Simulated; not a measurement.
Cf II, 97 electrons, occupied as [Rn] 5f9 6d1 7s1 (not the ground configuration). Calculated with a radial shooting solver on a logarithmic mesh with Libxc functionals: non-relativistic Kohn-Sham, PBE, spin-polarised, spherical densities, point nucleus; open shells are filled with parallel spins first (spin-orbit coupling, left out, can overturn this in heavy ions); relativity is left out, which matters for an element this heavy.

Normalised radial functions P(r) = r R(r), r in bohr:

r,5f down
0.001141,0.0000
0.001338,0.0000
0.001571,0.0000
0.001858,0.0000
0.00218,0.0000
0.002559,0.0000
0.003003,0.0000
0.003524,0.0000
0.004135,0.0000
0.004852,0.0000
0.005694,0.0000
0.006682,0.0000
0.007842,0.0001
0.009203,0.0001
0.0108,0.0002
0.01267,0.0004
0.01487,0.0007
0.01745,0.0013
0.02048,0.0024
0.02423,0.0042
0.02843,0.0073
0.03336,0.0124
0.03915,0.0207
0.04595,0.0338
0.05392,0.0539
0.06327,0.0838
0.07425,0.1262
0.08714,0.1835
0.1023,0.2563
0.12,0.3416
0.1408,0.4311
0.1653,0.5098
0.1939,0.5570
0.2276,0.5488
0.2671,0.4645
0.3159,0.2831
0.3707,0.0304
0.4351,-0.2714
0.5105,-0.5770
0.5991,-0.8353
0.7031,-1.0029
0.8251,-1.0595
0.9682,-1.0132
1.136,-0.8926
1.333,-0.7328
1.565,-0.5634
1.836,-0.4053
2.155,-0.2721
2.529,-0.1699
2.968,-0.0984
3.482,-0.0524
4.119,-0.0241
4.834,-0.0100
5.673,-0.0036
6.657,-0.0011
7.813,-0.0003
9.168,-0.0001
10.76,0.0000
12.63,0.0000

5f down: eigenvalue -21.027 eV, 1 radial node at r = 0.377 bohr, <r> = 1.06 bohr, 90 % of the charge inside 1.67 bohr.

Time and hardware: the run behind this took 0.21 s on one thread (processor not recorded).
